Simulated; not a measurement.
The nickel ion Ni+, 27 electrons, occupied as [Ar] 3d9. Calculated with a radial shooting solver on a logarithmic mesh with Libxc functionals: non-relativistic Kohn-Sham, SCAN, spin-polarised, spherical densities, point nucleus; open shells are filled with parallel spins first; meta-GGA in the generalised Kohn-Sham scheme.

Normalised radial functions P(r) = r R(r), r in bohr:

```
   r/bohr * 3s up (the largest magnitude, 1.29, reaches the edge; | marks zero)
  0.00229                             | *
 0.002935                             | *
 0.003761                             | *
 0.004819                             |  *
 0.006127                             |   *
 0.007851                             |   *
  0.01006                             |    *
  0.01289                             |     *
  0.01652                             |      *
  0.02117                             |       *
  0.02713                             |       *
  0.03477                             |       *
  0.04455                             |     *
  0.05664                             |   *
  0.07258                             *
    0.093                        *    |
   0.1192                   *         |
   0.1527               *             |
   0.1957               *             |
   0.2508                     *       |
   0.3214                             |  *
   0.4118                             |              *
   0.5236                             |                       *
   0.6709                             |                          *
   0.8597                             |                      *
    1.102                             |              *
    1.412                             |      *
    1.809                             |  *
    2.318                             |*
    2.971                             *
    3.807                             *
```

3s up: eigenvalue -115.56 eV, 2 radial nodes at r = 0.0718, 0.304 bohr, <r> = 0.752 bohr, 90 % of the charge inside 1.13 bohr.

Timing: the run behind this took 0.14 s of wall time on one thread (processor not recorded).
